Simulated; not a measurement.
Reaction (formal exchange of groups at a C–Si bond): `C[SiH](F)[GeH3]` + `Cc1cccnc1` → `Cc1ccc(C)nc1` + `F[SiH2][GeH3]`

Program: an electronic-structure code. Geometries: PBE0-D4/def2-TZVP. ΔE: electronic, gas phase. CCSD(T)/CBS adds triple-zeta CCSD(T) − MP2 to the extrapolated MP2 energy (def2 sets, frozen cores). For Ge outer-core shells are correlated without core-valence functions, which leaves a few kJ/mol of doubt a bond. Scalar relativity is left out up to krypton.

```tsv
level	ΔE (kJ/mol)
MP2/def2-TZVPP	32.4
CCSD(T)/def2-TZVPP	32.8
MP2/CBS(def2)	33.8
CCSD/CBS(def2)	34.5
```

Problem. What does CCSD(T)/CBS give? (Best estimate.)

Solution. The program gave: +34.2 kJ/mol. The listed levels differ from it by -1.8, -1.4, -0.4, 0.3 kJ/mol.

Largest T1 diagnostic among the species: 0.012.

At CCSD(T), def2-SVP lies −14.2 kJ/mol from the extrapolated value and def2-TZVPP −1.4 kJ/mol. Leaving LDA and LC-ωPBE aside and taking each functional with its dispersion term where it has one, the values, not all of them listed here, spread over 3.6 kJ/mol, from revPBE-D4 to ωB97M-V. LDA lies −4.8 kJ/mol from PBE without D4.

CCSD(T)/CBS has its own doubt, a few kJ/mol and more with outer-core shells, so smaller differences from it don't rank the levels.

Wall times of runs on species here: PBE0-D4/def2-TZVP vibrational analysis (3 runs), 70 s to 3 min each. They ran on 2 to 4 threads of AMD EPYC 7R13 or Intel Xeon Platinum 8259CL (where recorded), plus one NVIDIA H100 GPU for one of the runs. Some shared hosts and GPUs; development build.
